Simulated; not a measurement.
The lawrencium ion Lr91+, configuration [Ne] 3s2.

Method: non-relativistic Kohn-Sham, TPSS, spin-polarised, spherical densities, point nucleus; meta-GGA in the generalised Kohn-Sham scheme; relativity is left out, which matters for an element this heavy; computed with a radial shooting solver on a logarithmic mesh with Libxc functionals.

Energy parts (hartree):
total: -21330.2384
kinetic: 21329.7229
electron-nucleus: -43705.0059
Hartree: 1231.0165
exchange-correlation: -185.9719

Orbitals (lengths in bohr, moments of r in powers of bohr; <r^-3> diverges for s and p1/2):
\begin{tabular}{lrrrrr}
orbital & occ. & eigenvalue (hartree) & <1/r> & <r^-3> & <r> \\ \hline
1s & 2 & -5016.827 & 102.5 & - & 0.01466 \\
2s & 2 & -1156.530 & 24.77 & - & 0.06029 \\
2p & 6 & -1137.212 & 24.74 & 41080 & 0.05074 \\
3s & 2 & -494.3271 & 10.68 & - & 0.1393 \\
\end{tabular}

The highest occupied level is 3s at -13451.3 eV. Summed over all electrons, <r^2> = 0.07172 bohr^2, which gives a Langevin (diamagnetic) susceptibility term of -0.0568 x 10^-6 cm^3/mol. For comparison, the ionisation energy in NIST's Atomic Spectra Database is 16000 eV (theoretical). In exact Kohn-Sham theory the highest level is minus the ionisation energy, but local and semilocal functionals leave it too shallow, through self-interaction and a potential that decays too fast; potentials with the right tail come closer.

Run time: the run behind this took 0.06 s on one thread (processor not recorded).
